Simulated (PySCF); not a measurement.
**What went wrong, or what changed?**

The sound run of Dy(Cp)2(NH2) (singlet in the valence; each metal's 4f electrons, 9 of them, lie in its core potential, out of spins and levels) uses PySCF 2.14.0, RKS r2SCAN, Dy lcecp-1-SVP with ECP55, C def2-SVP, H def2-SVP, N def2-SVP; non-relativistic Hamiltonian with scalar-relativistic core potentials where named; density fitting; no spin-orbit coupling, grid (50, 194), threshold 1e-8 and 55 cycles at the relaxed geometry. This run differs:

```python
mol = gto.M(atom='''
Dy    -0.00000    -0.00000    -0.20966
C      2.23505    -1.17415     0.69990
C      2.66157    -0.33686    -0.36818
C      2.46948     1.01106     0.02925
C      1.92639     1.00957     1.34601
C      1.79100    -0.34165     1.76223
H      2.28064    -2.26586     0.71595
H      3.07141    -0.67300    -1.32209
H      2.71514     1.89409    -0.56468
H      1.69092     1.89118     1.94674
H      1.41629    -0.68065     2.73007
C     -2.23505     1.17415     0.69990
C     -2.66157     0.33686    -0.36818
C     -2.46948    -1.01106     0.02925
C     -1.92639    -1.00957     1.34601
C     -1.79100     0.34165     1.76223
H     -2.28064     2.26586     0.71595
H     -3.07141     0.67300    -1.32209
H     -2.71514    -1.89409    -0.56468
H     -1.69092    -1.89118     1.94674
H     -1.41629     0.68065     2.73007
N     -0.00000    -0.00000    -2.38500
H     -0.81254    -0.01841    -3.00312
H      0.81254     0.01841    -3.00312''',
    basis={'Dy': 'lcecp-1-SVP', 'C': 'def2-SVP', 'H': 'def2-SVP', 'N': 'def2-SVP'},
    ecp={'Dy': 'lcecp-1-SVP'},
    charge=0, spin=0)
mf = dft.RKS(mol, xc='R2SCAN')
mf.grids.atom_grid = (50, 194)  # f atoms: unpruned, at least (60, 302)
mf = mf.density_fit()  # fitting sets: Dy AutoAux, C def2-universal-JKFIT, H def2-universal-JKFIT, N def2-universal-JKFIT
mf.conv_tol = 1e-08; mf.max_cycle = 62
mf.kernel(mf.get_init_guess(key='1e'))
mf.nuc_grad_method().kernel()
```

Task: What was changed, and how did it end?

Result: The start was changed to the bare core Hamiltonian. It converged in 16 cycles, 0.000 eV from the sound run, largest force component 0.01 eV/Å. The cycle limit differs too. No harm here: the result survives it.
```
init E= -377.659587977115
cycle= 1 E= -161.102255302543  delta_E=  217  |g|= 18.5  |ddm|=  194
cycle= 2 E= -283.056645928978  delta_E= -122  |g|= 18.6  |ddm|=  204
cycle= 3 E= -410.966549172727  delta_E= -128  |g|= 11.2  |ddm|= 98.7
cycle= 4 E= -411.346056577126  delta_E= -0.38  |g|= 12.4  |ddm|=  119
cycle= 5 E= -476.16189330819  delta_E= -64.8  |g|= 3.42  |ddm|=  123
...
cycle= 14 E= -479.654120209638  delta_E= -1.77e-06  |g|= 0.000609  |ddm|= 0.00447
cycle= 15 E= -479.654120324142  delta_E= -1.15e-07  |g|= 0.00012  |ddm|= 0.0015
cycle= 16 E= -479.654120327172  delta_E= -3.03e-09  |g|= 7.24e-05  |ddm|= 0.000229
Extra cycle  E= -479.654120324667  delta_E= 2.51e-09  |g|= 0.000122  |ddm|= 0.0002
converged SCF energy = -479.654120324667
```

Run from Python with OMP_NUM_THREADS=4; the lines above give its settings.
It took 67 s on 4 threads of Arm Neoverse N1, with other jobs on the host.

No frequency check is given that shows the relaxed geometry to be a minimum. An lcecp potential fixes the number of 4f electrons, so in runs with it no electron can move into or out of that shell.
